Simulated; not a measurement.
Reactions of C2H6BF, SMILES `CBCF`.

Gas-phase electronic energies from the program, PBE0-D4/def2-TZVP geometries. CCSD(T)/CBS adds triple-zeta CCSD(T) − MP2 to the extrapolated MP2 energy (def2 sets, frozen cores). This one scheme is used for every species. Functionals use def2-TZVPP. B3LYP here is the variant with VWN-RPA as its local correlation; programs differ in this. Elements past krypton have def2 core potentials. For Ge, I, Se outer-core shells are correlated without core-valence functions, which leaves a few kJ/mol of doubt a bond. Scalar relativity is left out up to krypton. Each species was taken in one conformer, which may not be the lowest. Close contacts that the SMILES don't draw, and that count in the energies: S···B 2.15 Å in `CBCS`.

```csv
reaction,HF/CBS(def2) (kcal/mol),ωB97X-V (kcal/mol),B3LYP-D4 (kcal/mol),CCSD(T)/CBS(def2) (kcal/mol)
`CBCF` + `BO` → `BOCF` + `BC`,10.3,13.2,13.9,14.2
`CBCF` + HCl → `FCBCl` + CH₄,-22.3,-22.2,-22.7,-22.2
`CBCF` + HI → `FCI` + `BC`,14.0,14.0,13.1,12.7
`CBCF` + `BNC` → `BN(C)BC` + fluoromethane,-22.0,-20.9,-21.2,-22.6
`CBCF` + `N[SiH3]` → `CBN[SiH3]` + fluoromethane,-30.9,-30.7,-31.8,-32.0
`CBCF` + `OC=[Se]` → `CBOC=[Se]` + fluoromethane,-30.3,-28.2,-29.4,-29.9
`CBCF` + CH₃NH₂ → `CBNC` + fluoromethane,-34.3,-34.4,-35.7,-35.6
`CBCF` + CH₃OH → `CBOC` + fluoromethane,-36.9,-35.2,-36.2,-35.9
`CBCF` + GeH₄ → `C[BH][GeH3]` + fluoromethane,4.9,4.2,3.8,2.3
`CBCF` + H₂S → `CBCS` + H–F,-1.8,-11.1,-11.2,-16.0
```

Largest T1 diagnostic: 0.017, for `CBOC=[Se]`.

Wall-clock times of runs on species here (2 to 14 atoms): PBE0-D4/def2-TZVPP single point (25 runs), 0.15 to 6.5 s each; wB97X-V/def2-TZVPP single point (25 runs), 0.4 to 14 s each; PBE0-D4/def2-TZVP relaxation (25 runs), 0.6 to 87 s each; PBE0-D4/def2-TZVP vibrational analysis (23 runs), 1.2 s to 3.7 min each. They ran on 2 to 4 threads of various Arm Neoverse and Intel Xeon processors (where recorded). Some hosts were shared, so the times are rough. The program was a development build.
